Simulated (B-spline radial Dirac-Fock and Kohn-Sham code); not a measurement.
Calculated with a radial B-spline solver, using Dirac-Hartree-Slater photoionisation with all multipoles and Dirac-Fock thresholds. Kinetic energies are from the vacuum level. Open shells are spread statistically over j, without multiplet splitting. Without correlation, outer binding energies are uncertain by a few eV, most for open f shells.

Question: A free atom or ion in its tabulated ground configuration is ionised with 7210 eV photons and gives these photoelectron lines. Identify it and assign the lines.

```
kinetic energy (eV)  relative cross section
             1192.9                    39.4
             1563.4                    57.7
             1940.3                   100.0
             5892.5                     9.0
             6047.7                     8.5
             6122.1                    15.0
             6391.7                     4.3
             6407.0                     5.9
             6924.9                     2.1
             6983.3                     1.8
             6998.8                     3.1
             7096.1                    0.77
             7098.7                     1.1
             7173.0                    0.26
             7175.2                    0.44
```

Answer: Ba²⁺, [Kr] 4d10 5s2 5p6. Binding energies are hν less the kinetic energy: 2s 6017.1 eV, 2p1/2 5646.6 eV, 2p3/2 5269.7 eV, 3s 1317.5 eV, 3p1/2 1162.3 eV, 3p3/2 1087.9 eV, 3d3/2 818.3 eV, 3d5/2 803.0 eV, 4s 285.1 eV, 4p1/2 226.7 eV, 4p3/2 211.2 eV, 4d3/2 113.9 eV, 4d5/2 111.3 eV, 5p1/2 37.05 eV, 5p3/2 34.84 eV.

Question: A free atom or ion in its tabulated ground configuration is ionised with 1390 eV photons and gives these photoelectron lines. Identify it and assign the lines.

| kinetic energy (eV) | relative cross section |
| --- | --- |
| 265.4 | 68.7 |
| 291.4 | 100.0 |
| 1015.1 | 3.4 |
| 1087.1 | 4.0 |
| 1113.9 | 8.5 |
| 1233.6 | 9.0 |
| 1238.3 | 13.0 |
| 1324.8 | 0.61 |
| 1346.4 | 0.58 |
| 1350.0 | 1.2 |
| 1370.0 | 0.98 |
| 1370.6 | 1.2 |

Answer: Sm²⁺, [Xe] 4f6. Binding energies are hν less the kinetic energy: 3d3/2 1124.6 eV, 3d5/2 1098.6 eV, 4s 374.9 eV, 4p1/2 302.9 eV, 4p3/2 276.1 eV, 4d3/2 156.4 eV, 4d5/2 151.7 eV, 5s 65.17 eV, 5p1/2 43.59 eV, 5p3/2 40.00 eV, 4f5/2 19.99 eV, 4f7/2 19.45 eV.

Question: A free atom or ion in its tabulated ground configuration is ionised with 1730 eV photons and gives these photoelectron lines. Identify it and assign the lines.

| kinetic energy (eV) | relative cross section |
| --- | --- |
| 244.5 | 26.0 |
| 557.4 | 37.2 |
| 624.0 | 57.5 |
| 1037.7 | 78.7 |
| 1055.6 | 100.0 |
| 1173.2 | 2.3 |
| 1257.5 | 2.0 |
| 1353.9 | 8.1 |
| 1480.3 | 9.0 |
| 1494.9 | 13.2 |
| 1579.2 | 0.60 |
| 1609.3 | 0.47 |
| 1629.3 | 1.7 |
| 1633.1 | 5.2 |
| 1635.4 | 6.6 |

Answer: Fm⁶⁺, [Rn] 5f8. Binding energies are hν less the kinetic energy: 4p3/2 1485.5 eV, 4d3/2 1172.6 eV, 4d5/2 1106.0 eV, 4f5/2 692.3 eV, 4f7/2 674.4 eV, 5s 556.8 eV, 5p1/2 472.5 eV, 5p3/2 376.1 eV, 5d3/2 249.7 eV, 5d5/2 235.1 eV, 6s 150.8 eV, 6p1/2 120.7 eV, 6p3/2 100.7 eV, 5f5/2 96.95 eV, 5f7/2 94.55 eV.

Cost: of two of the runs behind this, the shorter took 4.3 s of wall time and the longer 11 s, on one thread of Arm Neoverse V2 or Intel Xeon Platinum 8259CL (Skylake/Cascade Lake). The hosts were shared with other jobs.
